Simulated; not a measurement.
Neutral iodine, configuration [Kr] 4d10 5s2 5p5. All-electron calculation, scalar-relativistic Kohn-Sham, AM05, spin-polarised, spherical densities, point nucleus; open shells are filled with parallel spins first (spin-orbit coupling, left out, can overturn this in heavy ions). Program: a radial shooting solver on a logarithmic mesh with Libxc functionals.

Radial electron density D(r) = 4 pi r^2 rho(r):

```
   r/bohr * D(r) (the largest magnitude, 89, reaches the edge; | marks zero)
 0.002251 |    *
   0.0026 |     *
 0.003003 |      *
 0.003468 |        *
 0.004005 |          *
 0.004625 |             *
 0.005342 |                *
 0.006169 |                   *
 0.007124 |                       *
 0.008228 |                          *
 0.009502 |                              *
  0.01097 |                                  *
  0.01267 |                                     *
  0.01464 |                                        *
   0.0169 |                                         *
  0.01952 |                                          *
  0.02255 |                                         *
  0.02604 |                                       *
  0.03007 |                                     *
  0.03473 |                                    *
  0.04011 |                                    *
  0.04632 |                                      *
  0.05349 |                                          *
  0.06178 |                                               *
  0.07135 |                                                    *
   0.0824 |                                                      *
  0.09592 |                                                     *
   0.1108 |                                                *
   0.1279 |                                          *
   0.1478 |                                       *
   0.1706 |                                      *
   0.1971 |                                         *
   0.2276 |                                             *
   0.2628 |                                            *
   0.3035 |                                       *
   0.3506 |                             *
   0.4049 |                    *
   0.4676 |               *
     0.54 |              *
   0.6236 |                *
   0.7202 |                *
   0.8318 |              *
   0.9606 |           *
    1.109 |       *
    1.281 |    *
     1.48 |   *
    1.709 |  *
    1.973 |  *
    2.279 | *
    2.632 | *
     3.04 |*
    3.511 |*
    4.054 *
    4.682 *
    5.407 *
    6.245 *
    7.212 *
    8.329 *
```

D(r) has 4 maxima, at r = 0.0191, 0.0844, 0.243, 0.698 bohr, and minima at 0.0370, 0.160, 0.511 bohr, inside which lie 1.98, 11.21, 28.98 electrons.

Cost: the run behind this took 0.24 s of wall time on one thread of Intel Xeon Platinum 8375C. The host was shared with other jobs.
